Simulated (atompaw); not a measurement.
Reading a pseudo-wave (Fr)

Columns: radius, all-electron u(r) and pseudo u(r) of the 6s shell (level -33.74 eV) of francium in the configuration [Xe] 4f14 5d10 6s2 6p6 6d0 7s0 7p0; PBE, scalar-relativistic, PAW (atompaw) scheme, atompaw 4.2.0.5.

| r (bohr) | all-electron | pseudo |
| --- | --- | --- |
| 0.115 | -0.2316 | 0.1441 |
| 0.231 | 0.2580 | 0.2862 |
| 0.346 | 0.1837 | 0.4207 |
| 0.462 | -0.2523 | 0.5469 |
| 0.577 | -0.4770 | 0.6600 |
| 0.692 | -0.4176 | 0.7590 |
| 0.808 | -0.1817 | 0.8427 |
| 0.923 | 0.1088 | 0.9084 |
| 1.038 | 0.3804 | 0.9563 |
| 1.154 | 0.5998 | 0.9863 |
| 1.269 | 0.7535 | 0.9985 |
| 1.385 | 0.8486 | 0.9941 |
| 1.500 | 0.8934 | 0.9745 |
| 1.615 | 0.8998 | 0.9417 |
| 1.731 | 0.8779 | 0.8973 |
| 1.846 | 0.8366 | 0.8447 |
| 1.962 | 0.7824 | 0.7852 |
| 2.077 | 0.7216 | 0.7224 |
| 2.192 | 0.6579 | 0.6581 |
| 2.308 | 0.5936 | 0.5936 |
| 2.423 | 0.5318 | 0.5318 |
| 2.538 | 0.4732 | 0.4732 |
| 2.654 | 0.4182 | 0.4182 |
| 2.769 | 0.3683 | 0.3683 |
| 2.885 | 0.3225 | 0.3225 |
| 3.000 | 0.2817 | 0.2817 |

(1) How many radial nodes do the two functions have?

(2) At about which radius was the pseudo-wave matched?

(3) Is the pseudo-wave norm-conserving?

Results:

(1) The all-electron 6s function has n − l − 1 = 5 (the table is too coarse to show those close to the nucleus); the pseudo-wave has 0, since the states of the same l below it are removed with the core.

(2) 2.50 bohr. The columns agree to 0.0005 from 2.19 bohr on; several derivatives are matched, so the curves merge somewhat inside the radius.

(3) No, it belongs to a PAW set: the norm inside the radius is not constrained, and the difference is carried by the augmentation charge.

Timing: the atompaw run behind this took 9.4 s on one thread (processor not recorded).
